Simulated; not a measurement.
Reactions of `CC[O][Ge]([O]C)([O]C)[O]CC`.

Computed with an electronic-structure code on PBE0-D4/def2-TZVP structures; ΔE is electronic, products minus reactants. CCSD(T)/CBS is the MP2 limit (def2-TZVPP, def2-QZVPP) plus CCSD(T) − MP2 in def2-TZVPP, frozen cores. This one scheme is used for every species, atoms too. Functionals use def2-TZVPP. Open shells (•) are unrestricted, without spin–orbit coupling. Spin–orbit coupling would lower the free atoms: a little for C, O; clearly for Ge. Bonds to Ge are less sure, by a few kJ/mol each and by 10 to 20 or more in all where they break to atoms, as the def2 sets lack core-valence functions. Scalar relativity is left out up to krypton. Each species was taken in one conformer, which may not be the lowest.

```json
{"reaction": "`CC[O][Ge]([O]C)([O]C)[O]CC` → 6 C• + Ge• + 16 H• + 4 O•", "CCSD/CBS(def2) (kcal/mol)": "2492.4", "ωB97M-V (kcal/mol)": "2527.2", "CCSD(T)/CBS(def2) (kcal/mol)": "2529.6"}
{"reaction": "`CC[O][Ge]([O]C)([O]C)[O]CC` → `CC[O][GeH]([O]C)[O]C` + acetaldehyde", "CCSD/CBS(def2) (kcal/mol)": "31.1", "ωB97M-V (kcal/mol)": "29.9", "CCSD(T)/CBS(def2) (kcal/mol)": "31.5"}
{"reaction": "`CC[O][Ge]([O]C)([O]C)[O]CC` + H₂ → `CC[O][GeH]([O]C)[O]C` + ethanol", "CCSD/CBS(def2) (kcal/mol)": "5.7", "ωB97M-V (kcal/mol)": "5.8", "CCSD(T)/CBS(def2) (kcal/mol)": "7.1"}
{"reaction": "`CC[O][Ge]([O]C)([O]C)[O]CC` + `[F][AlH][F]` → `CC[O][GeH]([O]C)[O]C` + `CC[O][Al]([F])[F]`", "CCSD/CBS(def2) (kcal/mol)": "-19.3", "ωB97M-V (kcal/mol)": "-18.8", "CCSD(T)/CBS(def2) (kcal/mol)": "-18.5"}
{"reaction": "`CC[O][Ge]([O]C)([O]C)[O]CC` + `BF` → `CC[O][GeH]([O]C)[O]C` + `CCOBF`", "CCSD/CBS(def2) (kcal/mol)": "-26.4", "ωB97M-V (kcal/mol)": "-27.7", "CCSD(T)/CBS(def2) (kcal/mol)": "-25.9"}
```

Largest T1 diagnostic: 0.014, for `CC=O`.

Wall times of runs on species here (2 to 27 atoms): PBE0-D4/def2-TZVPP single point (9 runs), 0.05 to 3.3 s each on 2 to 11 threads, plus one NVIDIA H100 GPU for 2 of the runs; CCSD(T)/def2-TZVPP single point (9 runs), 0.1 s to 3.5 min each on 2 to 11 threads, plus one NVIDIA H100 GPU for 2 of the runs. They ran on Arm Neoverse V1 or Arm Neoverse V2 (where recorded). Some hosts and some GPUs were shared, and the program was a development build.
